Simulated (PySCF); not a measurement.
C₅H₁₄AlN.
Z-matrix (Å and degrees, PBE0-D3(BJ)/def2-SVP geometry), rows numbered from 1:
```
C 
N   1  1.4643
C   2  1.4668  1  109.94
C   2  1.4829  1  111.11  3   123.47
C   4  1.5232  2  110.94  1   163.33
C   5  1.5344  4  110.19  2   -53.09
Al  6  2.0030  5  105.98  4    32.46
H   1  1.1048  2  110.95  3   -61.58
H   1  1.0977  2  109.67  3   177.37
H   1  1.0988  2  109.66  3    58.71
H   3  1.0976  2  109.54  1   -58.45
H   3  1.0971  2  110.33  1  -176.90
H   3  1.1050  2  110.62  1    62.32
H   4  1.1066  2  109.56  1   -71.28
H   4  1.1022  2  106.60  1    44.65
H   5  1.1035  4  109.32  2    68.59
H   5  1.1045  4  107.89  2  -177.57
H   6  1.1047  5  109.67  4   -84.73
H   6  1.1015  5  110.87  4   158.36
H   7  1.6082  2  102.64  1   100.06
H   7  1.6094  2  102.12  1   -21.44
```

A calculation gives these core lines: C 1s: 288.90 (area 1), 290.54 (area 1), 291.70 (area 1), 292.01 (area 2) eV; N 1s: 406.17 eV; Al 1s: 1564.92 eV.

Method used: delta-SCF UKS SCAN, pcX-2 on the ionised atom, pcseg-1 elsewhere, spin-free X2C (PySCF). The structure is a single PBE0-D3(BJ)/def2-SVP conformer in the gas phase; no vibrational or solvent corrections.

Task: Which carbon gives which C 1s line?

Result: 288.90 eV: C6 (ring CH2 carbon); 290.54 eV: C5 (ring CH2 carbon); 291.70 eV: C4 (sp3 carbon bound to nitrogen); 292.01 eV: C1/C3 (N-methyl carbon). Lowest listed C 1s: C6, bonded to C, 2 H and Al. Highest, 3.11 eV above it: C1/C3, bonded to N and 3 H. The widest gap between neighbouring values is 1.64 eV, between 288.90 and 290.54 eV. Summing the Pauling electronegativity differences to the bonded atoms, each weighted by its formal bond order, gives -1.64 for the lowest site and -0.56 for the highest; the largest sum, -0.21, belongs to C4, 0.31 eV below the top.

Bonded neighbours of each site: C1/C3: N and 3 H; N2: 3 C and Al; C4: N, C and 2 H; C5: 2 C and 2 H; C6: C, 2 H and Al; Al7: N, C and 2 H.

Task: Which effective nuclear charge Zeff reproduces each element's mean 1s value in the hydrogen-like formula E = 13.606 eV × Zeff²?

Result: C (Z = 6): mean 291.0 eV, Zeff = 4.63, Z − Zeff = 1.37; N (Z = 7): mean 406.2 eV, Zeff = 5.46, Z − Zeff = 1.54; Al (Z = 13): mean 1564.9 eV, Zeff = 10.72, Z − Zeff = 2.28. Means run over the listed sites, weighted by atom count.

One atom of each set of topologically equivalent atoms was ionised and stands for the set; in this conformer not all members are related by symmetry, and their own values weren't computed.

Time and hardware: the PySCF run behind this (21 atoms in its input) took 2.4 min of wall time on one thread (processor not recorded).
